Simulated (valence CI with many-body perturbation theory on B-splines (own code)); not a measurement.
## E1 line list for Rf XC

Calculated by configuration interaction combined with many-body perturbation theory (CI+MBPT): five valence electrons over a frozen Dirac-Fock core [Ne], radial functions for each j: 9 s, 9 p, 8 d, 6 f, 3 g, 1 h, with the one-electron correlation potential Σ1, the two-electron term Σ2, the three-electron term Σ3, Breit, model QED; selected CI, second order for the rest (own B-spline code, finite nucleus).

No measured spectrum was set against this ion. As an estimate, large intervals hold to a few tenths of a per cent, small ones and those within an open d or f shell to about a per cent. Among the levels kept, up to 620 cm⁻¹ of a level comes from second order outside the variational space, and about a tenth of that is noise between levels of different J, which matters for small intervals.

Lines 51 to 100 of 225 in falling wavelength, among levels below 235.50 Ry, chosen from the strongest by gf and those to the six lowest levels. Wavelengths and rates use the calculated energies. Electric multipoles are in the length gauge, E1 and E2 with the static RPA response of the core. Weak lines are less certain than strong ones. Lines between different terms over intervals too small for the method are left out, as are lines whose strength nearly cancels. The highest levels of a list are the least certain.

Levels are named by their leading jj configuration (3d3/2^4 stands for four electrons in 3d with j = 3/2), which in mixed levels can hold well under half, so a name can repeat and another be missing. Letters in brackets count levels of one name in rising energy.

| λ vac (nm) | Upper | Lower | A (s⁻¹) | S (a.u.) |
| --- | --- | --- | --- | --- |
| 3.640 | (3s 3p1/2^2 3p3/2 3d3/2) J=3/2 [b] | (3s^2 3p1/2 3p3/2 3d3/2) J=3/2 [b] | 5.00e+10 | 4.76e-03 |
| 3.619 | (3s^2 3p1/2 3d3/2^2) J=5/2 | (3s^2 3p1/2 3p3/2 3d3/2) J=3/2 [b] | 1.41e+10 | 1.97e-03 |
| 3.615 | (3s 3p1/2^2 3p3/2 3d3/2) J=3/2 [b] | (3s^2 3p1/2 3p3/2 3d3/2) J=1/2 [b] | 4.75e+10 | 4.43e-03 |
| 3.599 | (3s 3p1/2^2 3d3/2^2) J=5/2 | (3s^2 3p1/2 3d3/2^2) J=5/2 | 4.46e+10 | 6.15e-03 |
| 3.599 | (3s^2 3p1/2 3d3/2 3d5/2) J=5/2 [b] | (3s^2 3p1/2 3p3/2 3d5/2) J=5/2 [b] | 8.69e+09 | 1.20e-03 |
| 3.597 | (3s^2 3p1/2 3d3/2 3d5/2) J=9/2 | (3s^2 3p1/2 3p3/2 3d5/2) J=7/2 [b] | 6.55e+09 | 1.50e-03 |
| 3.578 | (3s 3p1/2^2 3d3/2^2) J=5/2 | (3s 3p1/2^2 3p3/2 3d3/2) J=3/2 [b] | 5.38e+10 | 7.30e-03 |
| 3.572 | (3s^2 3p1/2 3p3/2 3d3/2) J=3/2 [b] | (3s^2 3p1/2 3p3/2^2) J=5/2 | 8.67e+10 | 7.80e-03 |
| 3.570 | (3s^2 3p1/2 3d3/2 3d5/2) J=3/2 [a] | (3s^2 3p1/2 3p3/2 3d5/2) J=5/2 [b] | 1.28e+10 | 1.15e-03 |
| 3.563 | (3s 3p1/2^2 3p3/2 3d5/2) J=7/2 [a] | (3s^2 3p1/2 3p3/2 3d5/2) J=7/2 [a] | 1.27e+10 | 2.27e-03 |
| 3.553 | (3s 3p1/2^2 3p3/2 3d5/2) J=7/2 [b] | (3s^2 3p1/2 3p3/2 3d5/2) J=9/2 | 9.36e+10 | 1.66e-02 |
| 3.532 | (3s^2 3p1/2 3p3/2 3d3/2) J=5/2 [a] | (3s^2 3p1/2 3p3/2^2) J=3/2 | 1.87e+09 | 2.44e-04 |
| 3.520 | (3s^2 3p1/2 3p3/2 3d3/2) J=7/2 | (3s^2 3p1/2 3p3/2^2) J=5/2 | 6.50e+09 | 1.12e-03 |
| 3.519 | (3s 3p1/2^2 3p3/2 3d3/2) J=3/2 [b] | (3s^2 3p1/2 3p3/2 3d3/2) J=5/2 [a] | 5.67e+10 | 4.88e-03 |
| 3.518 | (3s^2 3p1/2 3p3/2 3d3/2) J=1/2 [a] | (3s^2 3p1/2 3p3/2^2) J=3/2 | 6.17e+08 | 2.65e-05 |
| 3.499 | (3s^2 3p1/2 3d3/2^2) J=5/2 | (3s^2 3p1/2 3p3/2 3d3/2) J=5/2 [a] | 1.03e+10 | 1.31e-03 |
| 3.484 | (3s 3p1/2^2 3p3/2 3d3/2) J=3/2 [a] | (3s 3p1/2^2 3p3/2^2) J=5/2 | 4.25e+10 | 3.55e-03 |
| 3.458 | (3s^2 3p1/2^2 3d3/2) J=3/2 | (3s^2 3p1/2^2 3p3/2) J=3/2 | 2.89e+10 | 2.36e-03 |
| 3.457 | (3s^2 3p1/2 3d3/2 3d5/2) J=5/2 [a] | (3s^2 3p1/2 3p3/2 3d5/2) J=3/2 [a] | 1.49e+10 | 1.82e-03 |
| 3.440 | (3s^2 3p1/2 3p3/2 3d3/2) J=1/2 [b] | (3s^2 3p1/2 3p3/2^2) J=3/2 | 1.48e+10 | 5.93e-04 |
| 3.438 | (3s 3p1/2^2 3d3/2^2) J=1/2 | (3s 3p1/2^2 3p3/2 3d3/2) J=1/2 [b] | 8.11e+10 | 3.25e-03 |
| 3.433 | (3s 3p1/2^2 3p3/2 3d3/2) J=1/2 [b] | (3s^2 3p1/2 3p3/2 3d3/2) J=3/2 [b] | 1.47e+11 | 5.87e-03 |
| 3.418 | (3s^2 3p1/2 3p3/2 3d3/2) J=3/2 [b] | (3s^2 3p1/2 3p3/2^2) J=3/2 | 8.52e+08 | 6.71e-05 |
| 3.410 | (3s 3p1/2^2 3p3/2 3d3/2) J=3/2 [b] | (3s^2 3p1/2 3p3/2 3d3/2) J=3/2 [a] | 1.57e+10 | 1.23e-03 |
| 3.409 | (3s^2 3p1/2 3d3/2^2) J=1/2 | (3s^2 3p1/2 3p3/2 3d3/2) J=1/2 [c] | 4.46e+10 | 1.74e-03 |
| 3.398 | (3s 3p1/2^2 3p3/2 3d5/2) J=3/2 [b] | (3s^2 3p1/2 3p3/2 3d5/2) J=5/2 [a] | 2.26e+10 | 1.75e-03 |
| 3.381 | (3s 3p1/2^2 3p3/2 3d5/2) J=7/2 [b] | (3s^2 3p1/2 3p3/2 3d5/2) J=7/2 [a] | 4.16e+10 | 6.34e-03 |
| 3.371 | (3s 3p1/2^2 3d3/2^2) J=3/2 | (3s 3p1/2^2 3p3/2 3d3/2) J=3/2 [a] | 3.53e+10 | 2.67e-03 |
| 3.363 | (3s 3p1/2^2 3d3/2^2) J=5/2 | (3s 3p1/2^2 3p3/2 3d3/2) J=7/2 | 2.17e+10 | 2.44e-03 |
| 3.350 | (3s^2 3p1/2 3d3/2 3d5/2) J=3/2 [a] | (3s^2 3p1/2 3p3/2 3d5/2) J=5/2 [a] | 1.50e+10 | 1.12e-03 |
| 3.339 | (3s 3p1/2^2 3p3/2 3d3/2) J=7/2 | (3s 3p1/2^2 3p3/2^2) J=5/2 | 1.55e+10 | 2.28e-03 |
| 3.260 | (3s 3p1/2^2 3p3/2 3d3/2) J=5/2 [b] | (3s^2 3p1/2 3p3/2 3d3/2) J=7/2 | 4.11e+10 | 4.22e-03 |
| 3.254 | (3s 3p1/2^2 3d3/2^2) J=1/2 | (3s 3p1/2^2 3p3/2 3d3/2) J=3/2 [b] | 3.31e+10 | 1.13e-03 |
| 3.242 | (3s^2 3p1/2 3d3/2 3d5/2) J=7/2 [a] | (3s^2 3p1/2 3p3/2 3d5/2) J=7/2 [a] | 9.82e+09 | 1.32e-03 |
| 3.234 | (3s^2 3p1/2 3d3/2 3d5/2) J=9/2 | (3s^2 3p1/2 3p3/2 3d5/2) J=9/2 | 3.39e+10 | 5.66e-03 |
| 3.208 | (3s 3p1/2^2 3d3/2^2) J=5/2 | (3s 3p1/2^2 3p3/2 3d3/2) J=5/2 [a] | 1.65e+10 | 1.61e-03 |
| 3.122 | (3s 3p1/2^2 3p3/2 3d3/2) J=5/2 [b] | (3s^2 3p1/2 3p3/2 3d3/2) J=5/2 [a] | 1.55e+10 | 1.39e-03 |
| 3.120 | (3s^2 3p1/2 3d3/2^2) J=3/2 | (3s^2 3p1/2 3p3/2 3d3/2) J=5/2 [b] | 2.62e+10 | 1.57e-03 |
| 3.066 | (3s^2 3p1/2 3p3/2 3d3/2) J=1/2 [c] | (3s^2 3p1/2 3p3/2^2) J=1/2 | 9.39e+09 | 2.67e-04 |
| 3.058 | (3s^2 3p1/2 3p3/2 3d3/2) J=5/2 [b] | (3s^2 3p1/2 3p3/2^2) J=5/2 | 8.54e+09 | 7.23e-04 |
| 3.008 | (3s^2 3p1/2 3p3/2 3d3/2) J=3/2 [c] | (3s^2 3p1/2 3p3/2^2) J=1/2 | 3.73e+09 | 2.00e-04 |
| 3.002 | (3s^2 3p1/2 3d3/2 3d5/2) J=5/2 [c] | (3s^2 3p1/2 3p3/2 3d5/2) J=7/2 [b] | 1.50e+10 | 1.20e-03 |
| 2.945 | (3s^2 3p1/2 3p3/2 3d3/2) J=5/2 [b] | (3s^2 3p1/2 3p3/2^2) J=3/2 | 1.90e+09 | 1.43e-04 |
| 2.836 | (3s^2 3p1/2 3p3/2 3d3/2) J=3/2 [c] | (3s^2 3p1/2 3p3/2^2) J=5/2 | 1.85e+10 | 8.35e-04 |
| 2.786 | (3s^2 3p1/2 3p3/2 3d3/2) J=1/2 [c] | (3s^2 3p1/2 3p3/2^2) J=3/2 | 2.00e+10 | 4.26e-04 |
| 2.738 | (3s^2 3p1/2 3p3/2 3d3/2) J=3/2 [c] | (3s^2 3p1/2 3p3/2^2) J=3/2 | 2.28e+09 | 9.23e-05 |
| 2.737 | (3s^2 3p1/2 3d3/2 3d5/2) J=7/2 [b] | (3s^2 3p1/2 3p3/2 3d5/2) J=9/2 | 1.29e+10 | 1.04e-03 |
| 1.929 | (3s 3p1/2^2 3p3/2 3d5/2) J=3/2 [a] | (3s^2 3p1/2 3p3/2 3d3/2) J=3/2 [c] | 1.15e+11 | 1.63e-03 |
| 1.906 | (3s 3p1/2^2 3p3/2 3d5/2) J=3/2 [a] | (3s^2 3p1/2 3p3/2 3d3/2) J=1/2 [c] | 6.39e+10 | 8.74e-04 |
| 1.858 | (3s 3p1/2^2 3p3/2 3d5/2) J=7/2 [a] | (3s^2 3p1/2 3p3/2 3d3/2) J=5/2 [b] | 7.20e+10 | 1.82e-03 |

Run time: the calculation behind this took 2.8 min of wall time on one thread of AMD EPYC 9R14 (Zen 4). The host was shared with other jobs, which can slow a run.
